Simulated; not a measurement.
The numbers below are computed, except where a source is named.
Ba2+, configuration [Xe]. Level of theory: scalar-relativistic Kohn-Sham, exchange-only LDA, spin-polarised, spherical densities, point nucleus (a radial shooting solver on a logarithmic mesh with Libxc functionals).

X-ray form factor f0, the Fourier transform of the density (f0(0) = 54):

| sin(theta)/lambda (1/angstrom) | f0 (electrons) |
|---|---|
| 0.05 | 53.203 |
| 0.1 | 51.026 |
| 0.15 | 47.988 |
| 0.2 | 44.660 |
| 0.25 | 41.457 |
| 0.3 | 38.573 |
| 0.4 | 33.797 |
| 0.5 | 29.934 |
| 0.6 | 26.641 |
| 0.8 | 21.540 |
| 1 | 18.207 |
| 1.25 | 15.426 |
| 1.5 | 13.130 |
| 2 | 9.183 |

Run time: the calculation behind this needed 0.18 s of wall time on one thread (processor not recorded).
